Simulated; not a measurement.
Reactions of `FC1([TeH])CO1`.

Computed with an electronic-structure code on PBE0-D4/def2-TZVP structures; ΔE is electronic, products minus reactants. CBS: MP2 limit from def2 TZ/QZ plus the TZ coupled-cluster correction, frozen cores. This one scheme is used for every species, atoms too. Functionals use def2-TZVPP. No spin–orbit coupling; open shells (•) take unrestricted orbitals. Spin–orbit coupling would lower the free atoms: a little for C, F, O; strongly for Te. Elements past krypton have def2 core potentials. For Se, Te outer-core shells are correlated without core-valence functions, so the limit isn't a true one: a few kJ/mol of doubt a bond, and 10 to 20 or more in all where bonds break to atoms. Scalar relativity is left out up to krypton. One conformer a species, not always the lowest.

| reaction | HF/CBS(def2) (kcal/mol) | PBE-D4 (kcal/mol) | ωB97M-V (kcal/mol) |
| --- | --- | --- | --- |
| `FC1([TeH])CO1` + `[SiH3][SeH]` → `[SeH][SiH2][TeH]` + `FC1CO1` | -28.6 | -25.9 | -25.8 |
| `FC1([TeH])CO1` + `O[SiH2][SiH3]` → `O[SiH]([SiH3])[TeH]` + `FC1CO1` | -30.5 | -29.2 | -28.9 |
| `FC1([TeH])CO1` + PH₃ → `P[TeH]` + `FC1CO1` | -22.7 | -18.7 | -18.4 |
| `FC1([TeH])CO1` + `[SiH3]C(Cl)Cl` → `[SiH3]C(Cl)(Cl)[TeH]` + `FC1CO1` | 1.2 | -1.2 | -0.8 |
| `FC1([TeH])CO1` + `CO[Si](Cl)(Cl)Cl` → `Cl[Si](Cl)(Cl)[TeH]` + `COC1(F)CO1` | 7.6 | 5.5 | 7.6 |
| `FC1([TeH])CO1` + HCl → `FC1(Cl)CO1` + H₂Te | -0.1 | 2.7 | 2.0 |
| `FC1([TeH])CO1` + `NBO` → `OB[TeH]` + `NC1(F)CO1` | 9.4 | 11.4 | 11.9 |
| `FC1([TeH])CO1` → 2 C• + F• + 3 H• + O• + Te• | 440.2 | 717.3 | 683.9 |
| `FC1([TeH])CO1` + CH₃OH → `COC1(F)CO1` + H₂Te | -12.6 | -4.9 | -7.8 |
| `FC1([TeH])CO1` + CH₃OH → `OC[TeH]` + `FC1CO1` | -5.3 | -4.4 | -3.6 |

Task: Give the CCSD(T)/CBS values in the same order. (An estimate is asked.)

Result: Computed: -26.4, -29.4, -18.7, -2.7, 8.4, 4.5, 12.2, 685.3, -5.0, -3.9 kcal/mol.

Largest T1 diagnostic: 0.013, for `OB[TeH]`.

Wall-clock times of runs on species here (2 to 11 atoms): PBE-D4/def2-TZVPP single point (21 runs), 0.25 to 12 s each on 2 to 4 threads; B97M-V/def2-TZVPP single point (19 runs), 0.7 to 16 s each on 2 to 4 threads; PBE0-D4/def2-TZVP relaxation (21 runs), 0.65 to 80 s each on 2 to 4 threads, plus one NVIDIA H100 GPU for one of the runs; PBE0-D4/def2-TZVP vibrational analysis (19 runs), 1.5 s to 4.6 min each on 2 to 4 threads. They ran on various AMD EPYC, Arm Neoverse and Intel Xeon processors (where recorded). Some hosts and some GPUs were shared, and the program was a development build.
